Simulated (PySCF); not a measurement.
**Correlation energy of Ds⁹⁸⁺ (darmstadtium, charge +98)**

[Ne] 3s2, closed-shell 1S. Calculation: PySCF 2.14, in an uncontracted even-tempered set (16 s from 44 bohr⁻², ratio 2.5; 10 p from 57 bohr⁻², ratio 2.5; 4 d from 200 bohr⁻², ratio 2.7; 4 f from 310 bohr⁻², ratio 2.7); no relativity, point nucleus. Frozen: 1s2; 10 electrons correlated; the 17 highest virtual orbitals of each spin left out.

MP2 pair energies summed by pair of shells (mhartree):

| pair | energy | share (%) |
| --- | --- | --- |
| 3s-3s | -257.93 | 42.6 |
| 2p-2p | -210.85 | 34.8 |
| 2s-2p | -58.44 | 9.7 |
| 2p-3s | -57.17 | 9.4 |
| 2s-2s | -10.81 | 1.8 |
| 2s-3s | -9.86 | 1.6 |

Total MP2 correlation energy: -605.05 mhartree.

MP2 falls well short for the outer s pair, which is nearly degenerate with np².

At this charge a non-relativistic calculation is a model, useful for the Z dependence of the correlation energy.
